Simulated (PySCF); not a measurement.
How PBE and PBE0 compare on the HOMO–LUMO gap of the Kohn–Sham levels of molecules with a metal or metalloid centre.

Values in eV, from PySCF. Where two bases are given, the first is that of PBE. PBE0 is a level with its own limits.

```json
[
 {"system": "Mg(NH2)(SMe) singlet", "basis": "def2-TZVP", "PBE": "3.35", "PBE0": "5.35", "PBE − PBE0": "-2.01"},
 {"system": "Al(H)(Me)2(NH3) singlet", "basis": "def2-TZVP", "PBE": "4.68", "PBE0": "6.78", "PBE − PBE0": "-2.10"},
 {"system": "In(F)2(OH)(SH2) singlet", "basis": "def2-TZVP", "PBE": "4.20", "PBE0": "6.81", "PBE − PBE0": "-2.61"},
 {"system": "Al2(mu-Br)2(Me)4 singlet", "basis": "def2-SVP", "PBE": "5.68", "PBE0": "7.73", "PBE − PBE0": "-2.04"},
 {"system": "tetrasilane singlet", "basis": "def2-TZVP", "PBE": "5.70", "PBE0": "7.53", "PBE − PBE0": "-1.83"},
 {"system": "Al(Et)2(NH2) singlet", "basis": "def2-SVP", "PBE": "5.12", "PBE0": "7.18", "PBE − PBE0": "-2.05"},
 {"system": "Sn(Me)(NH2) singlet", "basis": "def2-TZVP", "PBE": "2.80", "PBE0": "4.49", "PBE − PBE0": "-1.69"},
 {"system": "Ga(GeH3)(OMe)2 singlet", "basis": "def2-TZVP", "PBE": "4.68", "PBE0": "6.98", "PBE − PBE0": "-2.29"},
 {"system": "Al(H)2(OSiH3) singlet", "basis": "def2-TZVP", "PBE": "4.91", "PBE0": "7.03", "PBE − PBE0": "-2.12"},
 {"system": "Ga(OH)3(SH2) singlet", "basis": "def2-TZVP", "PBE": "5.38", "PBE0": "7.96", "PBE − PBE0": "-2.58"},
 {"system": "In(H)(F)2(OH2) singlet", "basis": "def2-TZVP", "PBE": "5.81", "PBE0": "8.46", "PBE − PBE0": "-2.65"},
 {"system": "In(Br)(Et)2 singlet", "basis": "def2-TZVP", "PBE": "3.69", "PBE0": "5.44", "PBE − PBE0": "-1.75"},
 {"system": "Ga(F)(Br)(NH2) singlet", "basis": "def2-TZVP", "PBE": "4.53", "PBE0": "6.90", "PBE − PBE0": "-2.37"},
 {"system": "Si(H)2(Vi)(OEt) singlet", "basis": "def2-TZVP", "PBE": "4.90", "PBE0": "7.34", "PBE − PBE0": "-2.44"},
 {"system": "Si(F)(Cl)(OH)(NH2) singlet", "basis": "def2-TZVP", "PBE": "6.21", "PBE0": "8.62", "PBE − PBE0": "-2.41"},
 {"system": "In(Me)2(OH)(OH2) singlet", "basis": "def2-TZVP", "PBE": "5.07", "PBE0": "7.15", "PBE − PBE0": "-2.08"},
 {"system": "hexachlorodisilane singlet", "basis": "def2-TZVP", "PBE": "5.56", "PBE0": "7.61", "PBE − PBE0": "-2.05"},
 {"system": "Ga(Et)3 singlet", "basis": "def2-SVP", "PBE": "3.90", "PBE0": "5.88", "PBE − PBE0": "-1.98"},
 {"system": "Ga2(mu-NH2)2(F)4 singlet", "basis": "def2-TZVP", "PBE": "6.18", "PBE0": "8.82", "PBE − PBE0": "-2.65"},
 {"system": "In(H)(OH)2(HOMe) singlet", "basis": "def2-TZVP", "PBE": "4.88", "PBE0": "7.39", "PBE − PBE0": "-2.51"},
 {"system": "Si(H)3(NHMe) singlet", "basis": "def2-TZVP", "PBE": "5.02", "PBE0": "7.21", "PBE − PBE0": "-2.20"},
 {"system": "Al2(mu-Br)2(Br)4 singlet", "basis": "def2-TZVP", "PBE": "5.10", "PBE0": "7.21", "PBE − PBE0": "-2.11"},
 {"system": "boroxine singlet", "basis": "def2-TZVP", "PBE": "6.34", "PBE0": "9.04", "PBE − PBE0": "-2.71"},
 {"system": "Ga(H)(Cl)(OH) singlet", "basis": "def2-TZVP", "PBE": "5.50", "PBE0": "7.69", "PBE − PBE0": "-2.19"}
]
```

The mean difference from PBE0 is -2.23 eV (median -2.16) and the mean absolute one 2.23 eV (median 2.16); PBE lies above in 0 and below in 24 of 24 cases. It is closest for Sn(Me)(NH2) singlet (-1.69), In(Br)(Et)2 singlet (-1.75), tetrasilane singlet (-1.83) and furthest off for boroxine singlet (-2.71), In(H)(F)2(OH2) singlet (-2.65), Ga2(mu-NH2)2(F)4 singlet (-2.65).
